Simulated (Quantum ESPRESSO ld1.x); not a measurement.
All-electron atom: Am LXX in [Ar] 3d8.

Calculated with ld1.x of Quantum ESPRESSO 7.5: scalar-relativistic Kohn-Sham, LDA (Slater exchange, VWN5 correlation), spin-polarised, spherical densities, point nucleus; open shells are filled with parallel spins first.

Energy parts (eV):
total: -697912.2
kinetic: 855104.8
electron-nucleus: -1637205.1
Hartree: 92286.3
exchange-correlation: -8098.1

Orbitals (lengths in bohr, moments of r in powers of bohr; <r^-3> diverges for s and p1/2; r(max) is where P^2 peaks; r(90%) holds 90 % of the orbital's charge):
orbital  occ.  eigenvalue (eV)  r(90%)  <r^-3>  r(max)       <r^4>
1s up       1          -130483  0.0241       -  0.0076   1.641e-07
1s down     1          -130482  0.0241       -  0.0076   1.641e-07
2s up       1         -28575.9  0.0850       -   0.046  0.00002179
2s down     1         -28564.7  0.0850       -   0.046  0.00002177
2p up       3         -24317.5  0.0836   54950   0.039  0.00002042
2p down     3         -24307.5  0.0836   55000   0.039  0.00002039
3s up       1         -10523.2   0.201       -   0.128   0.0006878
3s down     1         -10509.5   0.201       -   0.128   0.0006892
3p up       3         -9327.61   0.209   14540   0.131   0.0008051
3p down     3         -9314.44   0.210   14510   0.131   0.0008071
3d up       5         -8426.04   0.194    1587   0.106   0.0005842
3d down     3         -8410.01   0.195    1586   0.106   0.0005865

The highest occupied level is 3d down at -8410.0 eV. The density falls to 0.001 e/bohr^3 at r = 0.48 bohr. Summed over all electrons, <r^2> = 0.3565 bohr^2, which gives a Langevin (diamagnetic) susceptibility term of -0.282 x 10^-6 cm^3/mol. For comparison, the ionisation energy in NIST's Atomic Spectra Database is 8390 eV (theoretical). In exact Kohn-Sham theory the highest level is minus the ionisation energy; the functional's error, spin-orbit coupling or QED terms that a run lacks, the filling of open shells and the uncertainty of a tabulated value can all part the two.

Beside tabulated values, note that scalar-relativistic runs lack spin-orbit coupling.

Run time: the calculation behind this took 0.9 s (wall time) on one thread (processor not recorded).
